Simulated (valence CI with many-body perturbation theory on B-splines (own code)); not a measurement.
## Level structure of Md50+

Level of theory: relativistic CI+MBPT: five valence electrons over a frozen Dirac-Fock core [Kr] 4d10, a basis of 7 s, 7 p, 7 d, 7 f, 4 g, 2 h functions for each j, with the one-electron correlation potential Σ1, the two-electron term Σ2, the three-electron term Σ3, Breit, model QED; selected CI, second order for the rest, scaled by the run's own slope (own B-spline code, finite nucleus).

The last digits are not significant, and no measured levels were compared; by estimate large intervals hold to a few tenths of a per cent, small ones and those within an open d or f shell to about a per cent. Among the levels kept, up to 930 cm⁻¹ of a level comes from second order outside the variational space, and about a tenth of that is noise between levels of different J, which matters for small intervals. Only levels of the ground parity were solved; by the run's estimate the other parity begins above the list, which can be wrong where configurations are misplaced.

Levels 1 to 45 of 194, with energies above the lowest level, (4f5/2^5) J=5/2. "Leading %" is the weight of the configuration and term that name the level; weights of strongly mixed levels are sums over their largest components and can fall short. In the jj column 3d3/2^4 stands for four electrons in 3d with j = 3/2. Lifetimes count E1, E2, E3, M1 and M2 decay at the calculated energies, and are blank where another channel may lead or the interval is too uncertain; long ones can be off by a factor of two.

```csv
No.,Configuration,Term,J,E (eV),Leading %,Lifetime,Second component,Leading jj
1,4f⁵,⁴G°,5/2,0.000,35,,21 % 4f⁵ ²F°,4f5/2^5 (96 %)
2,4f⁵,⁶H°,7/2,19.485,40,6.59 μs,38 % 4f⁵ ⁴G°,4f5/2^4 4f7/2 (96 %)
3,4f⁵,⁶H°,5/2,21.031,31,7.62 μs,15 % 4f⁵ ⁴D°,4f5/2^4 4f7/2 (94 %)
4,4f⁵,⁴F°,3/2,21.971,38,12.5 μs,31 % 4f⁵ ⁶F°,4f5/2^4 4f7/2 (97 %)
5,4f⁵,⁶F°,1/2,24.010,37,4.40 ms,36 % 4f⁵ ⁴D°,4f5/2^4 4f7/2 (94 %)
6,4f⁵,²L°,15/2,25.031,29,,23 % 4f⁵ ²K°,4f5/2^4 4f7/2 (98 %)
7,4f⁵,⁶H°,9/2,25.740,23,310 μs,21 % 4f⁵ ²H°,4f5/2^4 4f7/2 (90 %)
8,4f⁵,⁴I°,11/2,27.357,21,24.9 ms,18 % 4f⁵ ²I°,4f5/2^4 4f7/2 (93 %)
9,4f⁵,²K°,13/2,28.065,22,7.21 ms,21 % 4f⁵ ⁴L°,4f5/2^4 4f7/2 (92 %)
10,4f⁵,⁶F°,7/2,29.584,18,70.0 μs,17 % 4f⁵ ²G°,4f5/2^4 4f7/2 (84 %)
11,4f⁵,²G°,9/2,32.470,17,246 μs,17 % 4f⁵ ⁴G°,4f5/2^4 4f7/2 (85 %)
12,4f⁵,⁴P°,5/2,34.690,18,38.1 μs,18 % 4f⁵ ²D°,4f5/2^4 4f7/2 (87 %)
13,4f⁵,⁴G°,11/2,35.956,24,472 μs,23 % 4f⁵ ²H°,4f5/2^4 4f7/2 (84 %)
14,4f⁵,⁴P°,3/2,37.330,27,220 μs,19 % 4f⁵ ²P°,4f5/2^4 4f7/2 (93 %)
15,4f⁵,⁶H°,9/2,43.053,35,3.44 μs,18 % 4f⁵ ⁴I°,4f5/2^3 4f7/2^2 (91 %)
16,4f⁵,⁶F°,5/2,44.029,33,3.08 μs,24 % 4f⁵ ²F°,4f5/2^3 4f7/2^2 (94 %)
17,4f⁵,⁴M°,15/2,45.093,35,7.42 μs,32 % 4f⁵ ⁴I°,4f5/2^3 4f7/2^2 (97 %)
18,4f⁵,⁴F°,3/2,45.475,47,4.75 μs,32 % 4f⁵ ⁶F°,4f5/2^3 4f7/2^2 (96 %)
19,4f⁵,⁶H°,11/2,45.569,41,6.82 μs,26 % 4f⁵ ⁴K°,4f5/2^3 4f7/2^2 (88 %)
20,4f⁵,²G°,7/2,45.865,22,4.24 μs,21 % 4f⁵ ⁶F°,4f5/2^3 4f7/2^2 (86 %)
21,4f⁵,²P°,1/2,46.115,51,4.64 μs,43 % 4f⁵ ⁶F°,4f5/2^3 4f7/2^2 (93 %)
22,4f⁵,⁴L°,13/2,46.402,32,8.25 μs,31 % 4f⁵ ⁶H°,4f5/2^3 4f7/2^2 (91 %)
23,4f⁵,⁴M°,17/2,47.176,52,9.93 μs,19 % 4f⁵ ²L°,4f5/2^3 4f7/2^2 (99 %)
24,4f⁵,⁴D°,7/2,47.949,25,31.6 μs,16 % 4f⁵ ⁶P°,4f5/2^4 4f7/2 (69 %)
25,4f⁵,²D°,5/2,48.927,17,5.18 μs,16 % 4f⁵ ⁴F°,4f5/2^3 4f7/2^2 (85 %)
26,4f⁵,⁴G°,7/2,49.260,34,10.1 μs,14 % 4f⁵ ²F°,4f5/2^3 4f7/2^2 (82 %)
27,4f⁵,⁶F°,9/2,49.765,29,8.56 μs,23 % 4f⁵ ⁴I°,4f5/2^3 4f7/2^2 (84 %)
28,4f⁵,⁴L°,15/2,50.523,48,15.0 μs,22 % 4f⁵ ⁴K°,4f5/2^3 4f7/2^2 (96 %)
29,4f⁵,²N°,19/2,50.857,36,2.71 ms,29 % 4f⁵ ⁴M°,4f5/2^3 4f7/2^2 (96 %)
30,4f⁵,⁴H°,9/2,50.912,33,12.7 μs,23 % 4f⁵ ⁴G°,4f5/2^3 4f7/2^2 (93 %)
31,4f⁵,²N°,21/2,51.049,47,31.2 s,33 % 4f⁵ ²O°,4f5/2^3 4f7/2^2 (98 %)
32,4f⁵,⁴P°,3/2,51.075,38,10.3 μs,20 % 4f⁵ ⁶P°,4f5/2^3 4f7/2^2 (94 %)
33,4f⁵,²M°,17/2,51.739,51,8.14 ms,28 % 4f⁵ ²L°,4f5/2^3 4f7/2^2 (98 %)
34,4f⁵,²H°,11/2,51.742,24,,24 % 4f⁵ ⁴I°,4f5/2^3 4f7/2^2 (94 %)
35,4f⁵,⁴K°,13/2,51.942,36,14.0 μs,24 % 4f⁵ ²K°,4f5/2^3 4f7/2^2 (96 %)
36,4f⁵,²K°,13/2,52.523,33,18.5 μs,22 % 4f⁵ ⁴I°,4f5/2^3 4f7/2^2 (96 %)
37,4f⁵,⁶F°,11/2,53.628,27,,23 % 4f⁵ ²I°,4f5/2^3 4f7/2^2 (78 %)
38,4f⁵,⁴F°,9/2,53.657,22,7.78 μs,21 % 4f⁵ ⁴I°,4f5/2^3 4f7/2^2 (94 %)
39,4f⁵,⁴G°,5/2,53.957,38,14.8 μs,28 % 4f⁵ ⁴F°,4f5/2^3 4f7/2^2 (92 %)
40,4f⁵,²K°,15/2,55.540,40,31.3 μs,24 % 4f⁵ ⁴I°,4f5/2^3 4f7/2^2 (96 %)
41,4f⁵,⁴D°,7/2,55.801,23,10.4 μs,22 % 4f⁵ ⁴F°,4f5/2^3 4f7/2^2 (87 %)
42,4f⁵,⁴G°,5/2,56.233,40,5.35 μs,23 % 4f⁵ ⁶P°,4f5/2^3 4f7/2^2 (94 %)
43,4f⁵,²H°,11/2,56.901,37,,22 % 4f⁵ ²I°,4f5/2^3 4f7/2^2 (94 %)
44,4f⁵,²D°,3/2,57.580,28,11.1 μs,18 % 4f⁵ ⁴F°,4f5/2^3 4f7/2^2 (96 %)
45,4f⁵,⁴H°,7/2,57.616,32,21.6 μs,26 % 4f⁵ ²G°,4f5/2^3 4f7/2^2 (93 %)
```

Where two levels of one J and parity lie close, their mixing, g and order are uncertain.

The ionisation energy to 4f⁴ ³H4 of the next ion comes out as 2742.3 eV (NIST: 2680 ± 140 eV (theoretical)). All 194 levels together are meant to be complete up to 133.093 eV.

Run time: the calculation behind this took 4.9 min (wall time) on one thread of Intel Xeon at 2.3 GHz. The host was shared with other jobs.
